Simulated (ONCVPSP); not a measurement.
# americium: excitation energies, all-electron against ONCV

americium, optimised norm-conserving Vanderbilt (ONCV), made with ONCVPSP 4.0.1 (PBE, scalar-relativistic). Core [Xe] 4f14 5d10, reference 5f7 6s2 6p6 7s1.5 (charge +0.5). Waves: 6s+7s: rc 2.20 bohr, ncon 4, nbas 9, qcut 4.1 1/bohr, 2 projectors; 6p: rc 1.95 bohr, ncon 4, nbas 7, qcut 4.7 1/bohr, 2 projectors, debl 1.1 Ha; d scattering state at 0.05 Ha: rc 1.75 bohr, ncon 4, nbas 8, qcut 6.5 1/bohr, 2 projectors, debl 2.4 Ha; 5f: rc 1.20 bohr, ncon 4, nbas 9, qcut 8.1 1/bohr, 1 projector. Local part: polynomial inside 1.10 bohr (lpopt 5, dvloc0 9 Ha). Core correction: none.

Energies are relative to the spin-unpolarised reference configuration 5f7 6s2 6p6 7s1.5; without spin polarisation the order of configurations can differ from experiment.

```csv
valence configuration,charge,ΔE all-electron (eV),error AE − PS (meV)
5f7 6s2 6p6 7s2,0,-2.552,+1.8
5f7 6s2 6p6 7s1,+1,3.841,-2.9
```

(1) What are ΔE and the potential's error for 5f7 6s2 6p6 7s1 7p1?

(2) What are ΔE and the potential's error for 5f7 6s2 6p6 7s0?

Note: ghosts flagged at negative energy: s at -61.9 eV, d at -53.9 eV; GHOST(+) flagged for p at 81.2 eV. A true bound ghost makes a file unfit for plane-wave use.

Results:

(1) ΔE = 0.514 eV all-electron; the error (AE − PS) is -0.6 meV.

(2) ΔE = 15.716 eV all-electron; the error (AE − PS) is -8.9 meV.

The ONCVPSP run behind this needed 4.7 s on one thread (processor not recorded).
